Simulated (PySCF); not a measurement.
C₂H₅AlF₂ (SMILES C[CH2][Al]([F])[F]), singlet, geometry from GFN2-xTB (such geometries of metal compounds can be far from the true shape).

PySCF was given this input:
```python
from pyscf import gto, scf, cc

mol = gto.Mole()
mol.atom = '''
    Al    0.178713    0.156070    0.519070
    F     0.376616   -1.416126    0.980895
    F     0.563940    1.275851    1.668728
    C    -0.479972    0.611937   -1.304518
    C    -0.729478   -0.658694   -2.122130
    H     0.242650    1.254091   -1.817439
    H    -1.398956    1.202437   -1.237542
    H    -1.468123   -1.292894   -1.635804
    H     0.185515   -1.238859   -2.224563
    H    -1.092656   -0.410671   -3.119280
'''
mol.basis = 'cc-pvdz'
mol.charge = 0
mol.spin = 0
mol.verbose = 4
mol.max_memory = 1800
mol.build()

mf = scf.RHF(mol)
mf.kernel()

mycc = cc.CCSD(mf, frozen=9)
mycc.kernel()
print('E(CCSD) = %.10f' % mycc.e_tot)
```

Q: What is the computed nuclear repulsion energy (CCSD/cc-pVDZ (PySCF))?

A: 218.5015 Eh

Q: Estimate the SCF-reference Mulliken (on the basis functions themselves) charges in atom order that CCSD/cc-pVDZ returns for this input.

A: Al1 1.19, F2 -0.53, F3 -0.53, C4 -0.33, C5 -0.03, H6 0.06, H7 0.06, H8 0.04, H9 0.04, H10 0.03

Q: What T1 diagnostic does CCSD/cc-pVDZ give?

A: 0.012

Q: Estimate the MP2 correlation energy that CCSD/cc-pVDZ returns for this input.

A: -0.7255 Eh

Q: What is the computed SCF-reference dipole moment (CCSD/cc-pVDZ)?

A: 2.68 D
